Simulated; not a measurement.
fac-VBr3(THF)3 (C₁₂H₂₄Br₃O₃V). The state is a triplet with charge 0. Geometry PBE-D4/def2-SVP; atoms count from 1.

Cartesian coordinates in Å:
```
V 0.303 -0.569 -1.474
Br -0.635 -2.726 -2.141
O 0.779 1.400 -0.578
C -0.306 2.300 -0.208
C 0.336 3.678 -0.115
C 1.374 3.602 -1.241
C 1.910 2.185 -1.087
H -0.751 1.930 0.736
H -1.071 2.266 -1.013
H -0.404 4.492 -0.247
H 0.831 3.820 0.870
H 0.877 3.707 -2.228
H 2.173 4.365 -1.166
H 2.251 1.717 -2.028
H 2.726 2.120 -0.335
Br -0.399 0.730 -3.424
O 0.949 -1.321 0.505
C 1.843 -0.512 1.323
C 2.466 -1.487 2.315
C 2.587 -2.751 1.457
C 1.275 -2.741 0.685
H 1.247 0.300 1.783
H 2.613 -0.069 0.655
H 3.435 -1.120 2.705
H 1.790 -1.659 3.179
H 3.436 -2.655 0.749
H 2.722 -3.680 2.045
H 1.325 -3.206 -0.317
H 0.443 -3.205 1.258
Br 2.619 -0.973 -2.143
O -1.622 -0.273 -0.422
C -1.927 -1.080 0.752
C -3.442 -1.014 0.900
C -3.885 -0.974 -0.567
C -2.854 -0.042 -1.186
H -1.359 -0.668 1.609
H -1.586 -2.119 0.551
H -3.843 -1.879 1.463
H -3.749 -0.087 1.431
H -3.797 -1.982 -1.021
H -4.921 -0.611 -0.711
H -2.632 -0.239 -2.251
H -3.126 1.029 -1.067
```

Single mean-field runs in def2-TZVP are fitted with def2-universal-jkfit.

Q: Estimate the Mulliken populations of the heavy atoms from the PBE0/def2-TZVP orbitals of the program.

A: 
```json
{"atom": "V1", "charge (e)": "0.63", "spin (α − β)": "2.13", "d electrons": "3.35"}
{"atom": "Br2", "charge (e)": "-0.41", "spin (α − β)": "-0.03", "d electrons": "–"}
{"atom": "O3", "charge (e)": "-0.30", "spin (α − β)": "-0.02", "d electrons": "–"}
{"atom": "C4", "charge (e)": "-0.08", "spin (α − β)": "0.00", "d electrons": "–"}
{"atom": "C5", "charge (e)": "-0.17", "spin (α − β)": "0.00", "d electrons": "–"}
{"atom": "C6", "charge (e)": "-0.19", "spin (α − β)": "0.00", "d electrons": "–"}
{"atom": "C7", "charge (e)": "-0.08", "spin (α − β)": "0.00", "d electrons": "–"}
{"atom": "Br16", "charge (e)": "-0.41", "spin (α − β)": "-0.03", "d electrons": "–"}
{"atom": "O17", "charge (e)": "-0.30", "spin (α − β)": "-0.02", "d electrons": "–"}
{"atom": "C18", "charge (e)": "-0.08", "spin (α − β)": "0.00", "d electrons": "–"}
{"atom": "C19", "charge (e)": "-0.17", "spin (α − β)": "0.00", "d electrons": "–"}
{"atom": "C20", "charge (e)": "-0.19", "spin (α − β)": "0.00", "d electrons": "–"}
{"atom": "C21", "charge (e)": "-0.08", "spin (α − β)": "0.00", "d electrons": "–"}
{"atom": "Br30", "charge (e)": "-0.41", "spin (α − β)": "-0.03", "d electrons": "–"}
{"atom": "O31", "charge (e)": "-0.30", "spin (α − β)": "-0.02", "d electrons": "–"}
{"atom": "C32", "charge (e)": "-0.08", "spin (α − β)": "0.00", "d electrons": "–"}
{"atom": "C33", "charge (e)": "-0.17", "spin (α − β)": "0.00", "d electrons": "–"}
{"atom": "C34", "charge (e)": "-0.19", "spin (α − β)": "0.00", "d electrons": "–"}
{"atom": "C35", "charge (e)": "-0.08", "spin (α − β)": "0.00", "d electrons": "–"}
```
Mulliken values depend strongly on the basis.

Q: Where does the spin sit?

A: Summed by element: V 2.13, Br -0.09, O -0.06, C 0.00, H 0.01, of 2 unpaired in all. Largest on single atoms: V1 2.13, Br30 -0.03, Br2 -0.03.

Q: And the Mayer bond orders between heavy atoms (over 0.3)?

A: V1–Br2 0.95 (2.44 Å); V1–O3 0.31 (2.22 Å); V1–Br16 0.94 (2.45 Å); V1–O17 0.31 (2.21 Å); V1–Br30 0.95 (2.44 Å); V1–O31 0.31 (2.21 Å); O3–C4 0.87 (1.46 Å); O3–C7 0.85 (1.47 Å); C4–C5 1.03 (1.52 Å); C5–C6 1.00 (1.53 Å); C6–C7 1.03 (1.52 Å); O17–C18 0.87 (1.46 Å); O17–C21 0.85 (1.47 Å); C18–C19 1.03 (1.52 Å); C19–C20 1.00 (1.53 Å); C20–C21 1.03 (1.52 Å); O31–C32 0.87 (1.46 Å); O31–C35 0.85 (1.47 Å); C32–C33 1.03 (1.52 Å); C33–C34 1.00 (1.53 Å); C34–C35 1.03 (1.52 Å).
